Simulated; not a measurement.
Two isomers of CH7BO2Si: A = `CB(O)[SiH2]O`, B = `OCOB[SiH3]`.

Computed with an electronic-structure code on PBE0-D4/def2-TZVP structures; ΔE is electronic, products minus reactants. CCSD(T)/CBS adds triple-zeta CCSD(T) − MP2 to the extrapolated MP2 energy (def2 sets, frozen cores). Functionals use def2-TZVPP. One conformer a species, not always the lowest.

A:

```xyz
12

C     0.142   -1.411    1.431
B     0.030   -0.673    0.059
O    -0.013   -1.401   -1.084
Si   -0.064    1.337   -0.243
O    -0.171    1.379   -1.910
H    -0.711   -1.159    2.071
H     0.188   -2.497    1.326
H     1.028   -1.074    1.980
H    -0.083   -0.843   -1.869
H     1.132    2.103    0.221
H    -1.246    2.015    0.372
H    -0.231    2.224   -2.355
```

B:

```xyz
12

O    -1.7642    0.3608   -0.1839
C    -0.8634    1.2880    0.3104
O     0.0112    0.7203    1.2736
B     0.8546   -0.2830    0.9456
Si    1.0265   -1.1257   -0.8980
H    -2.3747    0.1129    0.5174
H    -0.2906    1.6506   -0.5451
H    -1.3571    2.1221    0.8164
H     1.5116   -0.6954    1.8628
H     0.5951   -0.2581   -2.0294
H     0.2077   -2.3712   -0.9299
H     2.4433   -1.5213   -1.1400
```

**Question.** Which isomer does CCSD(T)/CBS put lower? Give the gap. (An estimate is asked.)

**Answer.** The program gave: A, by 247.3 kJ/mol.

**Question.** Give E(B) − E(A) in kJ/mol with PBE-D4, LDA (SPW92), CCSD/def2-TZVPP, BLYP-D4, r2SCAN-D4, CCSD(T)/def2-SVP, PBE0-D4. (Estimate.)

**Answer.** The program gave: PBE-D4 234.4, LDA (SPW92) 235.4, CCSD/def2-TZVPP 240.6, BLYP-D4 233.7, r2SCAN-D4 244.6, CCSD(T)/def2-SVP 208.4, PBE0-D4 239.3. None reverses the order clearly.

**Question.** Does the order hold for the free energy at 298.15 K (harmonic terms from PBE0-D4)? (Best estimate.)

**Answer.** Computed: Yes: G(B) − G(A) = +244.6 kJ/mol, for one conformer each. Modes under 60 cm⁻¹, often nearly free rotors, make the harmonic entropy too high.

Largest T1 diagnostic: 0.014.

In def2-TZVPP, CCSD(T) changes the Hartree–Fock value by +5.7 kJ/mol (the triples alone add −1.3 kJ/mol) and MP2 changes it by +20.3 kJ/mol. Leaving LDA and LC-ωPBE aside and taking each functional with its dispersion term where it has one, the values, not all of them listed here, spread over 17.9 kJ/mol, from revPBE-D4 to B97M-V.

Wall times of runs on species here (12 atoms): revPBE-D4/def2-TZVPP single point (2 runs), 1.8 to 2.1 s each; PBE-D4/def2-TZVPP single point (2 runs), 2.2 to 2.7 s each; PBE0-D4/def2-TZVPP single point (2 runs), 2.6 to 3 s each; CCSD(T)/def2-SVP single point (2 runs), 4.9 to 6 s each; PBE0-D4/def2-TZVP relaxation (2 runs), 32 to 44 s each; CCSD(T)/def2-TZVPP single point (2 runs), 2.4 to 3.4 min each. They ran on 4 threads of Arm Neoverse V1 or Arm Neoverse V2. The hosts were shared, so the times are rough. The program was a development build.
